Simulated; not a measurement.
Task: The table gives one normalised radial function P(r) = r R(r) (large component) of Cm4+ in [Rn] 5f6 (r in bohr). Calculated with a radial shooting solver on a logarithmic mesh with Libxc functionals: Dirac Kohn-Sham, PBEsol, spin-unpolarised, spherical densities, finite nucleus; open shells fill j = l - 1/2 first; Fermi nuclear charge, rms radius 5.8153 fm.

| r | P |
|---|---|
| 0.0008215 | 0.0122 |
| 0.001296 | 0.0183 |
| 0.002029 | 0.0276 |
| 0.003201 | 0.0430 |
| 0.00501 | 0.0670 |
| 0.007904 | 0.1039 |
| 0.01237 | 0.1510 |
| 0.01952 | 0.1904 |
| 0.03055 | 0.1658 |
| 0.0482 | 0.0043 |
| 0.07545 | -0.2265 |
| 0.119 | -0.1753 |
| 0.1863 | 0.2703 |
| 0.294 | 0.2000 |
| 0.4601 | -0.4931 |
| 0.7259 | -0.0704 |
| 1.136 | 0.9116 |
| 1.793 | 0.7509 |
| 2.806 | 0.1829 |
| 4.427 | 0.0100 |
| 6.929 | 0.0001 |

Which n and l does it have? It may be an empty orbital.

Result: n = 6, l = 1: the number of nodes gives n - l - 1 = 4, the rise at small r points to l (for j = l - 1/2 the large component starts outside the nucleus as r^gamma with gamma = sqrt(l^2 - (Z/c)^2) = 0.71 and the r^(l+1) term takes over further out; the orbital of l - 1 with the same j starts with the same power, but with a larger coefficient, and does not steepen), and the extent must fit the shell. The curve is that of 6p1/2; the two j differ most near the nucleus, where j = l - 1/2 has the larger amplitude, and in heavy atoms j = l - 1/2 is also the more compact. 6p1/2: eigenvalue -72.933 eV, 4 radial nodes at r = 0.0486, 0.144, 0.334, 0.747 bohr, <r> = 1.46 bohr, 90 % of the charge inside 2.08 bohr.

The calculation behind this needed 0.28 s of wall time on one thread (processor not recorded).
